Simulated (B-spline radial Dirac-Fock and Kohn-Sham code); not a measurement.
**Ds⁷⁹⁺: eigenvalues, ΔSCF and the reference**

System: the Ds⁷⁹⁺ ion, 1s2 2s2 2p6 3s2 3p6 3d10 4s2 4p1 (predicted ground configuration).

The density-functional columns are spherical, spin-unpolarised Dirac-Kohn-Sham results without Breit or QED terms: −ε is minus the orbital energy of the initial state and ΔSCF the difference of two total energies. The reference in the last column comes from Dirac-Fock (average of configuration) total-energy differences with a finite nucleus, the Breit interaction including its frequency dependence, and self-energy and vacuum-polarisation corrections. All numbers are from a B-spline atomic structure program, in eV; a selection of levels is shown. The Kohn-Sham columns are given as differences from the reference. For the 1s level of heavy atoms much of the gap between ΔSCF and the reference is the Breit and QED part, -1411.5 eV here; for other levels the error of the functional can be larger.

```
     level  LDA −ε − DF  LDA ΔSCF − DF  Dirac-Fock
    K (1s)       +316.9        +1445.9    187605.8
   L1 (2s)       -209.0          +54.9     42609.4
L2 (2p1/2)        -75.2         +268.4     41562.8
L3 (2p3/2)       -192.9          +48.5     31857.6
   M1 (3s)       -158.1          -52.6     15366.5
M2 (3p1/2)       -111.8           +2.5     14891.8
M3 (3p3/2)       -121.5          -26.8     12437.8
M4 (3d3/2)        -90.9          +19.8     11758.6
M5 (3d5/2)        -98.0           +7.2     11324.3
   N1 (4s)        -21.0          +32.2      7544.7
 N2,3 (4p)        -32.5          +17.3      6771.2
```

Values without a named source are computed, but for edge energies of neutral atoms, which are taken from tables.
